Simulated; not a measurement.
Input:
A basis named .json is the Basis Set Exchange file of that set.

Input:
```yaml
crystal:
  periodic: [false, false, false]
  atoms:
    - {symbol: C, position_ang: [-0.39279785, 0.73414642, 0.86074703]}
    - {symbol: F, position_ang: [-0.84589899, 1.81629201, 0.23090234]}
    - {symbol: Br, position_ang: [0.27968122, -0.62004059, -0.25708204]}
    - {symbol: H, position_ang: [0.18103539, 0.94991419, 1.75526835]}
basis:
  gaussian:
    orbitals: def2-QZVPPD.json
    fitting: {mean_field: def2-universal-jkfit, correlation: def2-QZVPPD-RIFIT.json}
magnetization: {spin_polarized: true, initial_magnetization: 1}
correlation: {method: mp2, electrons: outside_noble_gas}
```

Problem. Which total energy does the run end on?

Solution. -2710.95888 Eh (RI-MP2/def2-QZVPPD). The basis has 260 functions.

It need not be the lowest isomer of its formula.
